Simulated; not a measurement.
Reactions of `[SiH3]C[S][GaH2]`.

Program: an electronic-structure code. Geometries: PBE0-D4/def2-TZVP. ΔE: electronic, gas phase. CCSD(T)/CBS is the MP2 limit (def2-TZVPP, def2-QZVPP) plus CCSD(T) − MP2 in def2-TZVPP, frozen cores. This one scheme is used for every species. Functionals use def2-TZVPP. B3LYP here is the variant with VWN-RPA as its local correlation; programs differ in this. For Ga, Se outer-core shells are correlated without core-valence functions, which leaves a few kJ/mol of doubt a bond. Scalar relativity is left out up to krypton. Each species was taken in one conformer, which may not be the lowest.

```
                                                                    reaction  B3LYP-D4 (kJ/mol)  ωB97M-V (kJ/mol)
        `[SiH3]C[S][GaH2]` + `CC[SiH2]N` → `CC[SiH](N)[SiH3]` + `C[S][GaH2]`                 -3                 4
                   `[SiH3]C[S][GaH2]` + `BCB` → `[BH2][GaH2]` + `BCSC[SiH3]`                183               182
             `[SiH3]C[S][GaH2]` + `O[SiH3]` → `[SiH3][O][GaH2]` + `[SiH3]CS`                 16                15
       `[SiH3]C[S][GaH2]` + `[OH][AlH2]` → `[AlH2][O]C[SiH3]` + `[SH][GaH2]`                 49                52
          `[SiH3]C[S][GaH2]` + `[OH][GaH2]` → `[OH][GaH][GaH2]` + `[SiH3]CS`                 60                61
               `[SiH3]C[S][GaH2]` + `C=CC#N` → `N#[C][GaH2]` + `C=CSC[SiH3]`                 86                77
                    `[SiH3]C[S][GaH2]` + H₂Se → `[SiH3][SeH]` + `C[S][GaH2]`                -60               -60
                `[SiH3]C[S][GaH2]` + `FCBCl` → `Cl[BH][GaH2]` + `FCSC[SiH3]`                153               151
`[SiH3]C[S][GaH2]` + `[CH3][AlH][OH]` → `[CH3][AlH][O][SiH3]` + `C[S][GaH2]`               -113              -109
                       `[SiH3]C[S][GaH2]` + PH₃ → `[PH2][GaH2]` + `[SiH3]CS`                 55                52
```

(1) Give the CCSD(T)/CBS values in the same order. (Estimate.)

Largest T1 diagnostic: 0.015, for `[OH][GaH2]`.

## Answers

(1) The program gave: 1, 182, 18, 60, 62, 80, -62, 151, -110, 54 kJ/mol.

Wall-clock times of runs on species here (3 to 16 atoms): PBE0-D4/def2-TZVPP single point (27 runs), 0.56 to 8 s each on 2 to 4 threads, plus one NVIDIA H100 GPU for one of the runs; PBE0-D4/def2-TZVP vibrational analysis (22 runs), 4.5 s to 3.6 min each on 2 to 4 threads, plus one NVIDIA H100 GPU for one of the runs. They ran on various AMD EPYC, Arm Neoverse and Intel Xeon processors (where recorded). Some hosts and some GPUs were shared with other jobs. The program was a development build.
